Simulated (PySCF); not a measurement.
A series of derivatives of C1C[SiH2]CCO1

Parent skeleton `[CH2:1]1[CH2:2][SiH2:3][CH2:4][CH2:5][O:6]1`; one hydrogen on atom 1 is replaced by X. Hydrogens on one atom are averaged.

- PBE0/pcSseg-1 with gauge-including orbitals
- geometry from PBE0-D3(BJ)/def2-SVP
- run in PySCF 2.14.0 with density-fitted response routines
- averaged over atoms made equivalent by symmetry, fast rotation or ring inversion, no relativistic terms, one computed conformer, no solvent

Referencing at the same level of theory: $^{13}$C (184.41 ppm), $^{29}$Si (351.99 ppm), $^{1}$H (31.27 ppm) against TMS; $^{17}$O (334.56 ppm) against H2O.

Parent (X = H): C1 65.5, C2 8.1, Si3 -51.0, C4 8.1, C5 65.5, O6 47.2, H(C1) 3.69, H(C2) 1.00, H(Si3) 4.14 ppm. Effects are Δδ = δ(X) − δ(H), positive for deshielding.

(1) Give Δδ (ppm) for X = OSiH3, C2H5, CHF2.

(2) Which position responds most, and to which substituents?

## Answers

(1) 
| X | SMILES | C1 | C2 | Si3 | C4 | C5 | O6 | H(C1) | H(C2) | H(Si3) |
| --- | --- | --- | --- | --- | --- | --- | --- | --- | --- | --- |
| OSiH3 | [SiH3]O[C@@H]1C[SiH2]CCO1 | +32.4 | +8.6 | -0.4 | +0.9 | -8.1 | +43.8 | +1.56 | -0.03 | +0.06 |
| C2H5 | CC[C@H]1C[SiH2]CCO1 | +14.7 | +7.9 | +5.2 | +1.4 | +4.0 | +23.7 | -0.90 | -0.42 | +0.06 |
| CHF2 | FC(F)[C@H]1C[SiH2]CCO1 | +13.0 | -4.6 | +6.0 | +1.3 | +4.2 | +12.5 | -0.60 | -0.10 | +0.12 |

(2) O6: from +12.5 ppm with CHF2 to +43.8 ppm with OSiH3.

Experimental scales use liquid or dissolved standards, which lie at an offset from isolated H2O (liquid H2O: subtract about 36 ppm).

Cost: 4 timed runs behind this (PBE0/pcSseg-1 NMR shielding; inputs of 16 to 22 atoms) took 34 to 85 s of wall time each, on one thread of Arm Neoverse N1. The hosts were shared with other jobs.
